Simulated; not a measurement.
Reactions of GeH5O2P (`O[P](O)[GeH3]`).

Calculated with an electronic-structure code (gas phase, PBE0-D4/def2-TZVP geometries, no zero-point term in ΔE). CCSD(T)/CBS is the MP2 limit (def2-TZVPP, def2-QZVPP) plus CCSD(T) − MP2 in def2-TZVPP, frozen cores. This one scheme is used for every species. Functionals use def2-TZVPP. For Ge outer-core shells are correlated without core-valence functions, which leaves a few kJ/mol of doubt a bond. Scalar relativity is left out up to krypton. One conformer a species, not always the lowest.

```tsv
reaction	r2SCAN-D4 (kJ/mol)	PBE-D4 (kJ/mol)	PBE0-D4 (kJ/mol)	CCSD(T)/CBS(def2) (kJ/mol)
`O[P](O)[GeH3]` + `CN[SiH2]F` → `C[N]([GeH3])[SiH2]F` + `OPO`	6	15	8	-7
`O[P](O)[GeH3]` + `CC#CO` → `CC#C[O][GeH3]` + `OPO`	-27	-15	-21	-33
`O[P](O)[GeH3]` + `OCBCl` → `ClBC[O][GeH3]` + `OPO`	-1	11	4	-10
`O[P](O)[GeH3]` + `CC(F)F` → `C[C](F)(F)[GeH3]` + `OPO`	48	52	52	42
`O[P](O)[GeH3]` + `OCS` → `OC[S][GeH3]` + `OPO`	-44	-38	-43	-47
`O[P](O)[GeH3]` + `[CH3][AlH2]` → `[CH3][AlH][GeH3]` + `OPO`	-25	-24	-28	-30
```

Largest T1 diagnostic: 0.014, for `O[P](O)[GeH3]`.

Wall time of a run on species here: CCSD(T)/def2-QZVPP single point, 6.2 min. It ran on 2 threads (processor not recorded). Development build of the program.
